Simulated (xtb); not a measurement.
xtb input (GFN2-xTB):

```bash
xtb mol.xyz --gfn 2 --sp --chrg 0 --uhf 1
```
mol.xyz:
```
3

Zn    -0.30827856    -0.15207599    -0.24021930
O      1.02502665     0.39964584     0.78710579
H      1.04814358     1.36511309     0.90973271
```

Output:

```
-----------------------------------------------------------
     |                   =====================                   |
     |                           x T B                           |
     |                   =====================                   |
     |                         S. Grimme                         |
     |          Mulliken Center for Theoretical Chemistry        |
     |                    University of Bonn                     |
      -----------------------------------------------------------

   xtb is free software: you can redistribute it and/or modify it under
   the terms of the GNU Lesser General Public License as published by
   the Free Software Foundation, either version 3 of the License, or
   (at your option) any later version.

   xtb is distributed in the hope that it will be useful,
   but WITHOUT ANY WARRANTY; without even the implied warranty of
   MERCHANTABILITY or FITNESS FOR A PARTICULAR PURPOSE.  See the
   GNU Lesser General Public License for more details.

   Cite this work as:
   * C. Bannwarth, E. Caldeweyher, S. Ehlert, A. Hansen, P. Pracht,
     J. Seibert, S. Spicher, S. Grimme, WIREs Comput. Mol. Sci., 2020, 11,
     e01493. DOI: 10.1002/wcms.1493

   for GFN2-xTB:
   * C. Bannwarth, S. Ehlert and S. Grimme., J. Chem. Theory Comput., 2019,
     15, 1652-1671. DOI: 10.1021/acs.jctc.8b01176
   for GFN1-xTB:
   * S. Grimme, C. Bannwarth, P. Shushkov, J. Chem. Theory Comput., 2017,
     13, 1989-2009. DOI: 10.1021/acs.jctc.7b00118
   for GFN0-xTB:
   * P. Pracht, E. Caldeweyher, S. Ehlert, S. Grimme, ChemRxiv, 2019, preprint.
     DOI: 10.26434/chemrxiv.8326202.v1
   for GFN-FF:
   * S. Spicher and S. Grimme, Angew. Chem. Int. Ed., 2020, 59, 15665-15673.
     DOI: 10.1002/anie.202004239

   for ALPB and GBSA implicit solvation:
   * S. Ehlert, M. Stahn, S. Spicher, S. Grimme, J. Chem. Theory Comput.,
     2021, 17, 4250-4261. DOI: 10.1021/acs.jctc.1c00471

   for ddCOSMO and CPCM-X implicit solvation:
   * M. Stahn, S. Ehlert, S. Grimme, J. Phys. Chem. A,
     2023, XX, XXXX-XXXX. DOI: 10.1021/acs.jpca.3c04382

   for DFT-D4:
   * E. Caldeweyher, C. Bannwarth and S. Grimme, J. Chem. Phys., 2017,
     147, 034112. DOI: 10.1063/1.4993215
   * E. Caldeweyher, S. Ehlert, A. Hansen, H. Neugebauer, S. Spicher,
     C. Bannwarth and S. Grimme, J. Chem. Phys., 2019, 150, 154122.
     DOI: 10.1063/1.5090222
   * E. Caldeweyher, J.-M. Mewes, S. Ehlert and S. Grimme, Phys. Chem. Chem. Phys.
     2020, 22, 8499-8512. DOI: 10.1039/D0CP00502A

   for sTDA-xTB:
   * S. Grimme and C. Bannwarth, J. Chem. Phys., 2016, 145, 054103.
     DOI: 10.1063/1.4959605

   in the mass-spec context:
   * V. Asgeirsson, C. Bauer and S. Grimme, Chem. Sci., 2017, 8, 4879.
     DOI: 10.1039/c7sc00601b
   * J. Koopman and S. Grimme, ACS Omega 2019, 4, 12, 15120-15133.
     DOI: 10.1021/acsomega.9b02011

   for metadynamics refer to:
   * S. Grimme, J. Chem. Theory Comput., 2019, 155, 2847-2862
     DOI: 10.1021/acs.jctc.9b00143

   for SPH calculations refer to:
   * S. Spicher and S. Grimme, J. Chem. Theory Comput., 2021, 17, 1701-1714
     DOI: 10.1021/acs.jctc.0c01306

   for ONIOM refer to:
   * C. Plett, A. Katbashev, S. Ehlert, S. Grimme, M. Bursch,
     Phys. Chem. Chem. Phys., 2023, 25, 17860-17868. DOI: 10.1039/D3CP02178E

   for DIPRO refer to:
   * J. Kohn, N. Gildemeister, S. Grimme, D. Fazzi, A. Hansen,
     J. Chem. Phys., 2023, just accepted.

   for PTB refer to:
   * S. Grimme, M. Mueller, A. Hansen, J. Chem. Phys., 2023, 158, 124111.
     DOI: 10.1063/5.0137838

   with help from (in alphabetical order)
   P. Atkinson, C. Bannwarth, F. Bohle, G. Brandenburg, E. Caldeweyher
   M. Checinski, S. Dohm, S. Ehlert, S. Ehrlich, I. Gerasimov, C. Hölzer
   A. Katbashev, J. Kohn, J. Koopman, C. Lavigne, S. Lehtola, F. März, M. Müller,
   F. Musil, H. Neugebauer, J. Pisarek, C. Plett, P. Pracht, F. Pultar,
   J. Seibert, P. Shushkov, S. Spicher, M. Stahn, M. Steiner, T. Strunk,
   J. Stückrath, T. Rose, and J. Unsleber

   ID    Z sym.   atoms
    1   30 Zn     1
    2    8 O      2
    3    1 H      3

           -------------------------------------------------
          |                Calculation Setup                |
           -------------------------------------------------

           -------------------------------------------------
          |                 G F N 2 - x T B                 |
           -------------------------------------------------

        Reference                      10.1021/acs.jctc.8b01176
      * Hamiltonian:
        H0-scaling (s, p, d)           1.850000    2.230000    2.230000
        zeta-weighting                 0.500000
      * Dispersion:
        s8                             2.700000
        a1                             0.520000
        a2                             5.000000
        s9                             5.000000
      * Repulsion:
        kExp                           1.500000    1.000000
        rExp                           1.000000
      * Coulomb:
        alpha                          2.000000
        third order                    shell-resolved
        anisotropic                    true
        a3                             3.000000
        a5                             4.000000
        cn-shift                       1.200000
        cn-exp                         4.000000
        max-rad                        5.000000

          ...................................................
          :                      SETUP                      :
          :.................................................:
          :  # basis functions                   9          :
          :  # atomic orbitals                   9          :
          :  # shells                            5          :
          :  # electrons                         9          :
          :  max. iterations                   250          :
          :  Hamiltonian                  GFN2-xTB          :
          :  restarted?                      false          :
          :  GBSA solvation                  false          :
          :  PC potential                    false          :
          :  electronic temp.          300.0000000     K    :
          :  accuracy                    1.0000000          :
          :  -> integral cutoff          0.2500000E+02      :
          :  -> integral neglect         0.1000000E-07      :
          :  -> SCF convergence          0.1000000E-05 Eh   :
          :  -> wf. convergence          0.1000000E-03 e    :
          :  Broyden damping             0.4000000          :
          :  net charge                          0          :
          :  unpaired electrons                  1          :
          ...................................................

 iter      E             dE          RMSdq      gap      omega  full diag
   1     -5.0891360 -0.508914E+01  0.118E+01    5.93       0.0  T
   2     -5.0906422 -0.150623E-02  0.528E+00    6.58       1.0  T
   3     -5.0617563  0.288859E-01  0.406E+00    6.51       1.0  T
   4     -5.1014463 -0.396899E-01  0.507E-01    6.92       1.0  T
   5     -5.1017553 -0.309003E-03  0.178E-01    6.93       1.0  T
   6     -5.1017517  0.359032E-05  0.562E-02    6.92       1.0  T
   7     -5.1017563 -0.462339E-05  0.249E-02    6.92       2.3  T
   8     -5.1017581 -0.176472E-05  0.578E-03    6.92      10.0  T
   9     -5.1017580  0.182951E-07  0.282E-03    6.92      20.5  T
  10     -5.1017581 -0.210703E-07  0.158E-04    6.92     365.9  T
  11     -5.1017581  0.218536E-10  0.115E-04    6.92     501.3  T

   *** convergence criteria satisfied after 11 iterations ***

         #    Occupation            Energy/Eh            Energy/eV
      -------------------------------------------------------------
         1        2.0000           -0.6530383             -17.7701
         2        2.0000           -0.5307677             -14.4429
         3        2.0000           -0.4600735             -12.5192
         4        2.0000           -0.4313046             -11.7364
         5        1.0000           -0.3425466              -9.3212 (HOMO)
         6                         -0.0882554              -2.4016 (LUMO)
         7                         -0.0851976              -2.3183
         8                          0.0617611               1.6806
         9                          0.3442991               9.3689
      -------------------------------------------------------------
                  HL-Gap            0.2542913 Eh            6.9196 eV
             Fermi-level           -0.3011633 Eh           -8.1951 eV

 SCC (total)                   0 d,  0 h,  0 min,  0.001 sec
 SCC setup                      ...        0 min,  0.000 sec (  5.163%)
 Dispersion                     ...        0 min,  0.000 sec (  2.254%)
 classical contributions        ...        0 min,  0.000 sec (  1.088%)
 integral evaluation            ...        0 min,  0.000 sec (  8.177%)
 iterations                     ...        0 min,  0.001 sec ( 65.452%)
 molecular gradient             ...        0 min,  0.000 sec ( 11.018%)
 printout                       ...        0 min,  0.000 sec (  6.321%)

         :::::::::::::::::::::::::::::::::::::::::::::::::::::
         ::                     SUMMARY                     ::
         :::::::::::::::::::::::::::::::::::::::::::::::::::::
         :: total energy              -5.084699630598 Eh    ::
         :: gradient norm              0.026288638942 Eh/a0 ::
         :: HOMO-LUMO gap              6.919617334113 eV    ::
         ::.................................................::
         :: SCC energy                -5.101758063824 Eh    ::
         :: -> isotropic ES            0.064196908351 Eh    ::
         :: -> anisotropic ES         -0.000234803240 Eh    ::
         :: -> anisotropic XC         -0.000349754632 Eh    ::
         :: -> dispersion             -0.000820980902 Eh    ::
         :: repulsion energy           0.017058433225 Eh    ::
         :: add. restraining           0.000000000000 Eh    ::
         :: total charge               0.000000000000 e     ::
         :::::::::::::::::::::::::::::::::::::::::::::::::::::

           -------------------------------------------------
          |                Property Printout                |
           -------------------------------------------------

    * Orbital Energies and Occupations

         #    Occupation            Energy/Eh            Energy/eV
      -------------------------------------------------------------
         1        2.0000           -0.6530383             -17.7701
         2        2.0000           -0.5307677             -14.4429
         3        2.0000           -0.4600735             -12.5192
         4        2.0000           -0.4313046             -11.7364
         5        1.0000           -0.3425466              -9.3212 (HOMO)
         6                         -0.0882554              -2.4016 (LUMO)
         7                         -0.0851976              -2.3183
         8                          0.0617611               1.6806
         9                          0.3442991               9.3689
      -------------------------------------------------------------
                  HL-Gap            0.2542913 Eh            6.9196 eV
             Fermi-level           -0.3011633 Eh           -8.1951 eV

     #   Z          covCN         q      C6AA      α(0)
     1  30 Zn       0.739     0.276   322.509    43.058
     2   8 O        1.539    -0.562    24.367     6.659
     3   1 H        0.808     0.286     0.763     1.372

 Mol. C6AA /au·bohr⁶  :        540.404922
 Mol. C8AA /au·bohr⁸  :      32829.072407
 Mol. α(0) /au        :         51.088179

Wiberg/Mayer (AO) data.
largest (>0.10) Wiberg bond orders for each atom

 ---------------------------------------------------------------------------
Note: The following floating-point exceptions are signalling: IEEE_DENORMAL
normal termination of xtb
     #   Z sym  total        # sym  WBO       # sym  WBO       # sym  WBO
 ---------------------------------------------------------------------------
     1  30 Zn   1.070 --     2 O    1.044
     2   8 O    1.937 --     1 Zn   1.044     3 H    0.892
     3   1 H    0.918 --     2 O    0.892
 ---------------------------------------------------------------------------

Topologies differ in total number of bonds
Writing topology from bond orders to xtbtopo.mol

molecular dipole:
                 x           y           z       tot (Debye)
 q only:       -0.683       0.235      -0.469
   full:       -0.578       0.410      -0.374       2.037
molecular quadrupole (traceless):
                xx          xy          yy          xz          yz          zz
 q only:       -1.526       1.030       2.225      -0.858       1.011      -0.698
  q+dip:       -2.059       1.243       2.935      -1.315       1.230      -0.876
   full:       -2.751       0.967       3.922      -2.008       1.113      -1.170

           -------------------------------------------------
          | TOTAL ENERGY               -5.084699630598 Eh   |
          | GRADIENT NORM               0.026288638942 Eh/α |
          | HOMO-LUMO GAP               6.919617334113 eV   |
           -------------------------------------------------

------------------------------------------------------------------------
------------------------------------------------------------------------
 total:
 SCF:
```
